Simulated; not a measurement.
Values are calculated unless marked as measured or tabulated.
The thallium ion Tl2+, configuration [Xe] 4f14 5d10 6s1 (the NIST ground configuration).

Code: a radial shooting solver on a logarithmic mesh with Libxc functionals. Model: scalar-relativistic Kohn-Sham, SCAN, spin-polarised, spherical densities, finite nucleus; open shells are filled with parallel spins first (spin-orbit coupling, left out, can overturn this in heavy ions); meta-GGA in the generalised Kohn-Sham scheme; Fermi nuclear charge, rms radius 5.4759 fm.

Energy parts (eV):
| part | energy |
|---|---|
| total | -550835.63 |
| kinetic | 620072.97 |
| electron-nucleus | -1372011.94 |
| Hartree | 211425.82 |
| exchange-correlation | -10322.49 |

Orbitals (lengths in bohr, moments of r in powers of bohr; r(max) is where P^2 peaks; r(90%) holds 90 % of the orbital's charge):
| orbital | occ. | eigenvalue (eV) | <r> | r(max) | r(90%) |
|---|---|---|---|---|---|
| 1s up | 1 | -85701.44 | 0.01632 | 0.01003 | 0.0299 |
| 1s down | 1 | -85701.41 | 0.01632 | 0.01003 | 0.0299 |
| 2s up | 1 | -15303.67 | 0.06873 | 0.05810 | 0.107 |
| 2s down | 1 | -15303.65 | 0.06873 | 0.05810 | 0.107 |
| 2p up | 3 | -13164.20 | 0.06234 | 0.04832 | 0.102 |
| 2p down | 3 | -13164.18 | 0.06234 | 0.04832 | 0.102 |
| 3s up | 1 | -3679.710 | 0.1774 | 0.1637 | 0.260 |
| 3s down | 1 | -3679.698 | 0.1774 | 0.1637 | 0.260 |
| 3p up | 3 | -3060.495 | 0.1792 | 0.1636 | 0.268 |
| 3p down | 3 | -3060.480 | 0.1792 | 0.1636 | 0.268 |
| 3d up | 5 | -2416.804 | 0.1625 | 0.1336 | 0.252 |
| 3d down | 5 | -2416.785 | 0.1625 | 0.1336 | 0.252 |
| 4s up | 1 | -841.7881 | 0.3915 | 0.3690 | 0.560 |
| 4s down | 1 | -841.7827 | 0.3915 | 0.3690 | 0.560 |
| 4p up | 3 | -637.9030 | 0.4172 | 0.3888 | 0.604 |
| 4p down | 3 | -637.8970 | 0.4172 | 0.3888 | 0.604 |
| 4d up | 5 | -397.7818 | 0.4397 | 0.3954 | 0.655 |
| 4d down | 5 | -397.7600 | 0.4397 | 0.3954 | 0.655 |
| 4f up | 7 | -133.1605 | 0.4678 | 0.3585 | 0.745 |
| 4f down | 7 | -133.1096 | 0.4677 | 0.3585 | 0.745 |
| 5s up | 1 | -151.3144 | 0.8792 | 0.8074 | 1.25 |
| 5s down | 1 | -151.4980 | 0.8803 | 0.8078 | 1.26 |
| 5p up | 3 | -95.8444 | 1.007 | 0.9063 | 1.45 |
| 5p down | 3 | -96.0560 | 1.007 | 0.9066 | 1.45 |
| 5d up | 5 | -33.6405 | 1.367 | 1.108 | 2.09 |
| 5d down | 5 | -33.4233 | 1.348 | 1.106 | 2.05 |
| 6s up | 1 | -26.1873 | 2.271 | 2.012 | 3.26 |

The highest occupied level is 6s up at -26.187 eV. The density falls to 0.001 e/bohr^3 at r = 3.59 bohr. The electron density at the nucleus is 2.719e+06 e/bohr^3 (large components only). Spin moment in Bohr magnetons: 1.

Empty levels of this run are not shown, since the potential may be unsettled where no density lies.

Timing: the run behind this took 0.39 s on one thread of Arm Neoverse N1. The host was shared, so the time is rough.
